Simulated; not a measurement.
Reaction (formal exchange of groups at the As–N bond): `CC[AsH]N` + SiH₄ → `CC[AsH][SiH3]` + NH₃

Program: an electronic-structure code. Geometries: PBE0-D4/def2-TZVP. ΔE: electronic, gas phase. CCSD(T)/CBS adds triple-zeta CCSD(T) − MP2 to the extrapolated MP2 energy (def2 sets, frozen cores). This one scheme is used for every species. Functionals use def2-TZVPP. B3LYP here is the variant with VWN-RPA as its local correlation; programs differ in this. For As outer-core shells are correlated without core-valence functions, which leaves a few kJ/mol of doubt a bond. Scalar relativity is left out up to krypton. One conformer a species, not always the lowest.

| level | ΔE (kJ/mol) |
| --- | --- |
| B2PLYP | -53.0 |
| PBE0 | -63.2 |
| B3LYP | -52.2 |
| SCS-MP2/def2-QZVPP | -52.7 |

**Question.** What does CCSD(T)/CBS give? (An estimate is asked.)

**Answer.** The program gave: -60.6 kJ/mol. The listed levels differ from it by 7.6, -2.6, 8.4, 7.9 kJ/mol.

Largest T1 diagnostic among the species: 0.011.

In def2-TZVPP, CCSD(T) changes the Hartree–Fock value by −12.7 kJ/mol (the triples alone add −1.6 kJ/mol) and MP2 changes it by −14.9 kJ/mol. The D4 term adds −4.2 kJ/mol with B3LYP and −2.5 kJ/mol with PBE0; it sums over pairs of atoms, weighted by their polarisabilities, and B3LYP, whose exchange is more repulsive, gets the larger term.

CCSD(T)/CBS has its own doubt, a few kJ/mol and more with outer-core shells, so smaller differences from it don't rank the levels.

Wall times of runs on species here (4 to 13 atoms): PBE0-D4/def2-TZVPP single point (4 runs), 0.45 to 3.8 s each; CCSD(T)/def2-TZVPP single point (4 runs), 1 s to 4.3 min each. They ran on 2 to 4 threads of various AMD EPYC and Arm Neoverse processors (where recorded). Some hosts were shared, and the program was a development build.
